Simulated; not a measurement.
Reaction (ligand exchange at a B–C bond): `BCOC(F)F` + `[AlH2][SH]` → `B[S][AlH2]` + `COC(F)F`

Program: an electronic-structure code. Geometries: PBE0-D4/def2-TZVP. ΔE: electronic, gas phase. CCSD(T)/CBS adds triple-zeta CCSD(T) − MP2 to the extrapolated MP2 energy (def2 sets, frozen cores). This one scheme is used for every species. Functionals use def2-TZVPP. B3LYP here is the variant with VWN-RPA as its local correlation; programs differ in this. HSE06 is defined as in plane-wave codes. One conformer a species, not always the lowest.

```tsv
level	ΔE (kJ/mol)	difference from CCSD(T)/CBS
r2SCAN-D4	-83.4	1.9
HSE06-D4	-84.8	0.5
ωB97M-V	-79.7	5.6
B2PLYP	-84.8	0.5
PBE	-84.6	0.7
B3LYP	-81.2	4.1
CAM-B3LYP	-77.9	7.4
RPA@PBE/def2-TZVPP	-85.4	-0.1
CCSD(T)/def2-SVP	-91.6	-6.3
MP2/def2-TZVPP	-90.4	-5.1
CCSD(T)/CBS	-85.3	0
```

Question: What do rigid-rotor, harmonic-oscillator terms from PBE0-D4/def2-TZVP frequencies (298.15 K, 1 bar) make of the CCSD(T)/CBS value? (Best estimate.)

Answer: the program gave: ΔZPE = +10.1 kJ/mol, ΔH = -75.2 kJ/mol, ΔS = 6 J/(mol·K), ΔG = -77.1 kJ/mol.

Largest T1 diagnostic among the species: 0.014.

At CCSD(T), def2-SVP lies −6.3 kJ/mol from the extrapolated value and def2-TZVPP −0.2 kJ/mol. In def2-TZVPP, CCSD(T) changes the Hartree–Fock value by −6.1 kJ/mol (the triples alone add −2.7 kJ/mol) and MP2 changes it by −11.0 kJ/mol. Leaving LDA and LC-ωPBE aside and taking each functional with its dispersion term where it has one, the values, not all of them listed here, spread over 9.2 kJ/mol, from PBE-QIDH to CAM-B3LYP-D4. LDA lies +4.4 kJ/mol from PBE without D4.

CCSD(T)/CBS has its own doubt, a few kJ/mol and more with outer-core shells, so smaller differences from it don't rank the levels.

Wall-clock times of runs on species here (5 to 11 atoms): HSE06-D4/def2-TZVPP single point, 1.9 s on 2 threads; B3LYP-D4/def2-TZVPP single point (4 runs), 2.3 to 3.6 s each on 2 to 4 threads; B97M-V/def2-TZVPP single point (4 runs), 6 to 8.5 s each on 2 to 4 threads; PBE0-D4/def2-TZVP vibrational analysis (4 runs), 32 s to 2.1 min each on 2 to 4 threads, plus one NVIDIA H100 GPU for one of the runs. They ran on various AMD EPYC and Arm Neoverse processors (where recorded). Some hosts and some GPUs were shared, so the times are rough. The program was a development build.
